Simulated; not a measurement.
Reactions of C10H18, SMILES `C1CCC2(CC1)CCCC2`.

Calculated with an electronic-structure code (gas phase, PBE0-D4/def2-TZVP geometries, no zero-point term in ΔE). CCSD(T)/CBS adds triple-zeta CCSD(T) − MP2 to the extrapolated MP2 energy (def2 sets, frozen cores). This one scheme is used for every species, atoms too. For atomizations the MP2-based limit and the directly extrapolated one differ by several kJ/mol either way, and by 10 to 25 for some Ge, Se and Sn compounds, so smaller differences from it don't rank the levels. Functionals use def2-TZVPP. B3LYP here is the variant with VWN-RPA as its local correlation; programs differ in this. No spin–orbit coupling; open shells (•) take unrestricted orbitals. Spin–orbit coupling would lower the free atoms: a little for C. Each species was taken in one conformer, which may not be the lowest.

| reaction | B2PLYP (kJ/mol) | PBE0-D4 (kJ/mol) | MP2/CBS(def2) (kJ/mol) | B3LYP-D4 (kJ/mol) | CCSD(T)/CBS(def2) (kJ/mol) |
| --- | --- | --- | --- | --- | --- |
| `C1CCC2(CC1)CCCC2` → `C1CC[C@H]2CCCC[C@H]2C1` | 6 | 5 | 8 | 5 | 6 |
| `C1CCC2(CC1)CCCC2` → `C1CC[C@H]2CCCC[C@@H]2C1` | -31 | -30 | -28 | -30 | -29 |
| `C1CCC2(CC1)CCCC2` → `CC1=CCC(C(C)C)CC1` | 36 | 57 | 57 | 33 | 49 |
| `C1CCC2(CC1)CCCC2` → 10 C• + 18 H• | 11645 | 11906 | 11924 | 11763 | 11767 |

Largest T1 diagnostic: 0.009, for `CC1=CCC(C(C)C)CC1`.

Wall times of runs on species here (28 atoms): B3LYP-D4/def2-TZVPP single point (4 runs), 3.6 to 18 s each; PBE0-D4/def2-TZVPP single point (4 runs), 6 to 14 s each; PBE0-D4/def2-TZVP relaxation (4 runs), 23 to 51 s each; CCSD(T)/def2-TZVPP single point (4 runs), 2.2 to 2.8 min each. They ran on one NVIDIA H100 GPU, with 4 threads of AMD EPYC 7R13. The hosts and some GPUs were shared, so the times are rough. The program was a development build.
